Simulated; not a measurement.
Results of a calculation; reference values are marked as such.
The zinc ion Zn4+, configuration [Ne] 3s2 3p5 3d8 4f1 (not the ground configuration).

Code: a radial shooting solver on a logarithmic mesh with Libxc functionals. Model: Dirac Kohn-Sham, PW91, spin-unpolarised, spherical densities, finite nucleus; open shells are shared between the two j in proportion to 2j + 1; Fermi nuclear charge, rms radius 3.9283 fm.

Energy parts (eV):
part                       energy
total                  -48614.496
kinetic                 49523.138
electron-nucleus      -115143.361
Hartree                 18885.115
exchange-correlation    -1879.387

Orbitals (lengths in bohr, moments of r in powers of bohr; r(90%) holds 90 % of the orbital's charge):
1s1/2: occ. 2; eigenvalue (eV) -9617.257; r(90%) 0.0899; small-component weight 1.17e-02
2s1/2: occ. 2; eigenvalue (eV) -1247.627; r(90%) 0.350; small-component weight 2.24e-03
2p1/2: occ. 2; eigenvalue (eV) -1109.977; r(90%) 0.321; small-component weight 2.23e-03
2p3/2: occ. 4; eigenvalue (eV) -1086.046; r(90%) 0.325; small-component weight 2.19e-03
3s1/2: occ. 2; eigenvalue (eV) -212.5725; r(90%) 0.991; small-component weight 5.23e-04
3p1/2: occ. 1.66667; eigenvalue (eV) -168.3225; r(90%) 1.04; small-component weight 4.80e-04
3p3/2: occ. 3.33333; eigenvalue (eV) -165.0269; r(90%) 1.05; small-component weight 4.70e-04
3d3/2: occ. 3.2; eigenvalue (eV) -90.4724; r(90%) 1.21; small-component weight 3.69e-04
3d5/2: occ. 4.8; eigenvalue (eV) -90.0063; r(90%) 1.21; small-component weight 3.67e-04
4s1/2: occ. 0; eigenvalue (eV) -56.9233; r(90%) 2.55; small-component weight 1.09e-04
4p1/2: occ. 0; eigenvalue (eV) -46.0523; r(90%) 2.87; small-component weight 9.09e-05
4p3/2: occ. 0; eigenvalue (eV) -45.5973; r(90%) 2.90; small-component weight 8.96e-05
4d3/2: occ. 0; eigenvalue (eV) -30.0442; r(90%) 3.76; small-component weight 5.95e-05
4d5/2: occ. 0; eigenvalue (eV) -29.9914; r(90%) 3.77; small-component weight 5.94e-05
4f5/2: occ. 0.428571; eigenvalue (eV) -18.9450; r(90%) 5.03; small-component weight 2.38e-05
4f7/2: occ. 0.571429; eigenvalue (eV) -18.9439; r(90%) 5.03; small-component weight 2.38e-05
5f5/2: occ. 0; eigenvalue (eV) -11.2809; r(90%) 8.68; small-component weight 1.52e-05
5f7/2: occ. 0; eigenvalue (eV) -11.2802; r(90%) 8.68; small-component weight 1.52e-05

The highest occupied level is 4f7/2 at -18.944 eV. The configuration is held as typed, so some empty levels lie below it. The density falls to 0.001 e/bohr^3 at r = 4.23 bohr.

Time and hardware: the calculation behind this took 0.17 s (wall time) on one thread of Arm Neoverse N1. The host was shared, so the time is rough.
